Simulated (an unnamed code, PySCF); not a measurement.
Noncovalent pair: H2 (SMILES [H][H]) (first 2 atoms) with C3H6O (SMILES CC(C)=O); geometry from B3LYP-D3(BJ)/def2-TZVP, rigid monomers moved along the line of their centres of mass till H2···O6 is 3.59 Å.
(charge 0, multiplicity 1):
```json
[
 {"atom": "H", "x (Å)": "-0.3482", "y (Å)": "-0.2317", "z (Å)": "-0.3703"},
 {"atom": "H", "x (Å)": "-0.2552", "y (Å)": "-0.4321", "z (Å)": "0.3424"},
 {"atom": "C", "x (Å)": "0.6413", "y (Å)": "-0.1613", "z (Å)": "6.1547"},
 {"atom": "C", "x (Å)": "0.4517", "y (Å)": "0.1378", "z (Å)": "4.6844"},
 {"atom": "C", "x (Å)": "0.5138", "y (Å)": "1.5935", "z (Å)": "4.2801"},
 {"atom": "O", "x (Å)": "0.2604", "y (Å)": "-0.7420", "z (Å)": "3.8769"},
 {"atom": "H", "x (Å)": "1.6327", "y (Å)": "0.1680", "z (Å)": "6.4768"},
 {"atom": "H", "x (Å)": "-0.0860", "y (Å)": "0.3936", "z (Å)": "6.7524"},
 {"atom": "H", "x (Å)": "0.5334", "y (Å)": "-1.2278", "z (Å)": "6.3364"},
 {"atom": "H", "x (Å)": "0.4157", "y (Å)": "1.6897", "z (Å)": "3.2017"},
 {"atom": "H", "x (Å)": "-0.2884", "y (Å)": "2.1498", "z (Å)": "4.7722"},
 {"atom": "H", "x (Å)": "1.4556", "y (Å)": "2.0395", "z (Å)": "4.6091"}
]
```

Monomers are frozen at their geometry in the pair; levels with a basis set take the counterpoise correction.

Rows in 6-31G* carry no dispersion term and start afresh at each structure (6-31G* with six Cartesian d functions). MP2/6-31G* freezes PySCF's default core.

Codes used: unnamed code (Gaussian basis) for Hartree–Fock, density functionals and correlated methods; PySCF for 6-31G* rows. Values without a source in brackets are computed.

Question: What is the computed interaction energy (PBE0/def2-TZVPPD)?

Answer: -0.3 kcal/mol

The unnamed code is an electronic-structure program.
